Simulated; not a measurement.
Family: H-ended zinc-blende GaN [110] rods of face-fused cages. Isolated molecules, 0 K electronic values unless said otherwise. Each species was relaxed from one start; no search for lower structures was made at this level. All members: neutral, multiplicity 1. Level: PBE-D3(BJ)/def2-SVP.  The removal energy is E(N − 1 electrons) − E(N electrons) at the parent's geometry; ε(HOMO) is measured against the vacuum level.

| species | −ε(HOMO) (eV) | vertical ionisation energy (Delta-SCF) (eV) |
|---|---|---|
| Ga23N23H52 rod of 10 cages | 4.09 | 5.93 |
| Ga19N19H44 rod of 8 cages | 4.32 | withheld |
| Ga15N15H36 rod of 6 cages | 4.60 | 6.52 |
| Ga11N11H28 rod of 4 cages | 4.97 | 6.94 |
| Ga7N7H20 rod of 2 cages | 5.49 | 7.58 |

Q: Fit vertical ionisation energy (Delta-SCF) = a + b·x to the 4 complete rows by least squares, with x = −ε(HOMO) in eV. Give a, b and the rms residual, and predict the withheld value.

A: Means of the 4 rows: x̄ = 4.7875, ȳ = 6.7425 eV. Σ(x − x̄)² = 1.0485 and Σ(x − x̄)(y − ȳ) = 1.2328, so b = 1.176 and a = ȳ − b·x̄ = 1.112 eV. The rms residual is 0.011 eV. At x = 4.32 the line gives 6.19 eV. The run for Ga19N19H44 rod of 8 cages gave 6.19 eV, so the line is off by 0.00 eV, within twice the rms residual.

Codes: unnamed code.
